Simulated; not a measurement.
Results at the PBE0-D4/def2-TZVP geometry: HOMO–LUMO gap (B3LYP/def2-TZVPP) 6.50 eV; HOMO energy (PBE/def2-TZVPP) -6.24 eV; HOMO energy (B3LYP/def2-TZVPP) -7.09 eV.

Each molecule was computed in one conformer, which needn't be the lowest.

Task: Which molecule gave them?
A. `C1C[SiH2][SiH2]C1`
B. `BC1BOCO1`
C. `B[S][AlH2]`
D. `C/C=C/[SiH2][SiH3]`

Result: D. The others give `C1C[SiH2][SiH2]C1`: 7.18, -6.33, -7.22; `B[S][AlH2]`: 5.90, -6.99, -7.98; `BC1BOCO1`: 5.79, -6.22, -7.50.

B3LYP here is the variant with VWN-RPA as its local correlation; programs differ in this.

Wall time of a run on species here: PBE0-D4/def2-TZVP vibrational analysis, 59 s. It ran on 2 threads of Arm Neoverse V1. Shared host; development build.
